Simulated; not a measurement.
The mean radii <r> (bohr) of the occupied orbitals of an atom or ion are listed with their occupations. All-electron calculation, Dirac Kohn-Sham, LDA (Slater exchange, VWN5 correlation), spin-unpolarised, spherical densities, point nucleus. Program: a radial shooting solver on a logarithmic mesh with Libxc functionals.

orbital  occ.      <r>
1s1/2       2  0.01504
2s1/2       2  0.06252
2p1/2       2  0.05104
2p3/2       4  0.06047
3s1/2       2   0.1626
3p1/2       2   0.1533
3p3/2       4   0.1704
3d3/2       4   0.1475
3d5/2       6   0.1527
4s1/2       2   0.3566
4p1/2       2   0.3564
4p3/2       4   0.3918
4d3/2       4   0.3925
4d5/2       6   0.4036
4f5/2       6   0.4043
4f7/2       8   0.4101
5s1/2       2   0.7684
5p1/2       2   0.8099
5p3/2       4   0.8941
5d3/2       4    1.049
5d5/2       6    1.082
6s1/2       2    1.748
6p1/2       2    1.956

Name the element and its charge. Open shells, if any, fill j = l - 1/2 first.

Answer. Z = 86, radon, charge +4: Rn4+ in [Hg] 6p2. The 1s radius gives Z: for a bare nucleus <r> = (2 gamma + 1)/(2Z) with gamma = sqrt(1 - (Z/c)^2), 0.01487 bohr for Z = 86, and screening makes it slightly larger (0.01504 here). The occupations add up to 82, and the charge is Z minus that.

Time and hardware: the run behind this took 0.2 s on one thread (processor not recorded).
